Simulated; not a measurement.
**Which method gave which barrier?**

Saddle point of CH₆Cl₂OSi, closed shell (SiH₂Cl₂ ([Cl][SiH2][Cl]) + CH₄O ([CH3][OH]) → CH₅ClOSi ([CH3][O][SiH2][Cl]) + HCl; bonds formed: Si1–O7, Cl2–H6; bonds broken: Si1–Cl2, H6–O7), PBE0-D4/def2-TZVP structure:

```json
{"atom": "Si1", "x (Å)": "-0.6444", "y (Å)": "-0.2602", "z (Å)": "-1.1332"}
{"atom": "Cl2", "x (Å)": "1.6684", "y (Å)": "0.3919", "z (Å)": "-1.9693"}
{"atom": "H3", "x (Å)": "-0.5505", "y (Å)": "-1.2356", "z (Å)": "-2.2277"}
{"atom": "H4", "x (Å)": "-1.7578", "y (Å)": "-0.7460", "z (Å)": "-0.2653"}
{"atom": "Cl5", "x (Å)": "-1.3173", "y (Å)": "1.6320", "z (Å)": "-1.5234"}
{"atom": "H6", "x (Å)": "1.3592", "y (Å)": "-0.0387", "z (Å)": "-0.2728"}
{"atom": "O7", "x (Å)": "0.5155", "y (Å)": "-0.4007", "z (Å)": "0.2286"}
{"atom": "C8", "x (Å)": "0.2356", "y (Å)": "0.0842", "z (Å)": "1.5525"}
{"atom": "H9", "x (Å)": "-0.7722", "y (Å)": "-0.2346", "z (Å)": "1.8098"}
{"atom": "H10", "x (Å)": "0.3048", "y (Å)": "1.1718", "z (Å)": "1.5706"}
{"atom": "H11", "x (Å)": "0.9588", "y (Å)": "-0.3642", "z (Å)": "2.2303"}
```

Program: an electronic-structure code. Basis: def2-TZVPP, with def2-QZVPP for the basis limit. Cores are frozen in the correlated methods. B3LYP uses VWN-RPA correlation. Extrapolation: Hartree–Fock as exp(−7.88 √X), correlation as X^−2.97. Four methods, as single points on the PBE0-D4 structures, gave these electronic barriers from the start structure: 7.80, 19.00, 21.00, 29.15 kcal/mol.

Task: The methods were, in alphabetical order, B3LYP-D4, BHLYP-D4, HF, SPW92. Which gave which? (A judgement: the text doesn't fix the answer.)

Result: The calculation gives: SPW92 7.80; B3LYP-D4 19.00; BHLYP-D4 21.00; HF 29.15 kcal/mol. For comparison, CCSD(T) at an estimated basis limit (MP2 extrapolated from triple and quadruple zeta, plus CCSD(T) − MP2 in triple zeta) gives 19.10 kcal/mol.

T1 diagnostic: at most 0.011.

The step is the kind of ligand exchange by which a precursor binds to a hydroxyl group, or is hydrolysed, in atomic layer deposition of oxides.

Labels in which every atom is bracketed show which atoms are joined, not bond orders.

For scale, one of the runs: CCSD(T)/def2-TZVPP, 272 basis functions, launched by `dft run in.yaml --threads 8 --pin off --events-out ev --progress --plain --max-ram 19148MiB`. The run took 2.1 min on 8 CPU threads of an Arm Neoverse V2 (shared host), with 6.9 GiB of host memory at its peak.
